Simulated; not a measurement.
Isomers of CH7GeNSi, relaxed with PBE0-D4/def2-TZVP; electronic energies, one conformer each and not always the lowest. Functionals use def2-TZVPP; CBS adds triple-zeta CCSD(T) − MP2 to the MP2 limit of def2-TZVPP and def2-QZVPP.

Outer-core shells of Ge are correlated without core-valence functions. Scalar relativity is left out up to krypton. Spin–orbit coupling is left out.

Order them by energy at frozen-core CCSD(T)/CBS, lowest first. (Best estimate.)
A. `N[CH]1[SiH2][GeH2]1`
B. `[GeH3][SiH]1CN1`
C. `[SiH3]/N=[CH]\[GeH3]`
D. `[SiH3][GeH]1[CH2][NH]1`
E. `C=N[SiH2][GeH3]`
F. `[CH2]1[SiH2][NH][GeH2]1`
G. `C1[NH][GeH2][SiH2]1`

F (0.0 kcal/mol), E (32.4 kcal/mol), G (35.4 kcal/mol), C (42.5 kcal/mol), B (43.6 kcal/mol), D (50.8 kcal/mol), A (56.5 kcal/mol).

How do PBE-D4, MP2/CBS(def2), B2PLYP, HF/CBS(def2) place them (kcal/mol, against `[CH2]1[SiH2][NH][GeH2]1`)? (Estimate.)

Computed: 
```
                  isomer  PBE-D4  MP2/CBS(def2)  B2PLYP  HF/CBS(def2)
   `C1[NH][GeH2][SiH2]1`    29.5           37.8    34.6          37.8
       `C=N[SiH2][GeH3]`    27.8           37.4    29.0          26.4
       `[GeH3][SiH]1CN1`    35.7           46.2    41.9          46.9
   `N[CH]1[SiH2][GeH2]1`    49.2           59.1    56.6          63.7
`[SiH3][GeH]1[CH2][NH]1`    44.4           52.8    50.5          59.2
  `[SiH3]/N=[CH]\[GeH3]`    38.7           47.1    38.9          36.7
```

Wall times of runs on species here (11 atoms): PBE-D4/def2-TZVPP single point (7 runs), 1.1 to 13 s each; MP2/def2-QZVPP single point (7 runs), 9.5 to 93 s each; PBE0-D4/def2-TZVP relaxation (7 runs), 13 s to 2.7 min each; PBE0-D4/def2-TZVP vibrational analysis (2 runs), 3 to 6.3 min each. They ran on 4 threads of AMD EPYC 9R45 or Arm Neoverse V1 (where recorded). Some hosts were shared, and the program was a development build.
